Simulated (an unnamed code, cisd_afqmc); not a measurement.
System: H3BO3, charge 0, singlet. H3BO3 (boric acid, SMILES OB(O)O).
The structure is the planar Cs conformer, with one OH turned so that two H atoms face each other. It lies above the C3h ground form, and all terms below refer to this Cs conformer.
B3LYP-D3(BJ)/def2-TZVP local minimum from the unnamed code:
```xyz
7

O     -1.1407    -0.7840    -0.0395
B     -0.0044    -0.0313    -0.0027
O     -0.1293     1.3373     0.1242
O      1.1817    -0.7111    -0.0965
H     -1.9354    -0.2472     0.0307
H      0.6886     1.8390     0.1470
H      1.9754    -0.1731    -0.0697
```

Atomisation energy term by term, kcal/mol (programs: unnamed code, cisd_afqmc). UHF or UKS for unpaired electrons; spin-orbit terms are left out. Cores are frozen in correlated methods. Rows without X2C or -DK are non-relativistic. The Monte Carlo rows (phaseless AFQMC, CISD trial, step 0.005/hartree) carry one-sigma bars that omit the constraint's bias. Outlying blocks are dropped, and bars are widened where a walk drifts. Over all cases where full CI ran beside it in this data, AFQMC minus full CI had a median of +0.1 mEh and passed +0.4 mEh in a tenth of the cases. CBS(X,Y): correlation extrapolated as X^-3, Hartree-Fock from the larger set. A bracket is a step between two methods taken in the basis named. '+ core + X2C': CCSD(T) terms for core correlation (cc-pwCVTZ) and scalar relativity (cc-pVTZ-DK). Where a partner has so few electrons that a lower coupled-cluster level is exact, that level stands in.

```
term                                                basis  kcal/mol
-----------------------  --------------------------------  --------
Hartree-Fock                                      cc-pVQZ    520.30
CCSD correlation                     CBS(cc-pVTZ,cc-pVQZ)    195.72
(T)                                  CBS(cc-pVTZ,cc-pVQZ)     13.54
CCSDT(Q) - CCSD(T)                                cc-pVDZ      0.83
core correlation                                cc-pwCVTZ      2.65
scalar relativity                         X2C, cc-pVTZ-DK     -0.94
minus zero-point energy  B3LYP-D3(BJ)/def2-TZVP, harmonic    -30.32
sum: D0                                                       701.8
```

The step beyond CCSD(T) by other levels: AFQMC/CISD in cc-pVTZ 0.36 ± 0.27 kcal/mol.
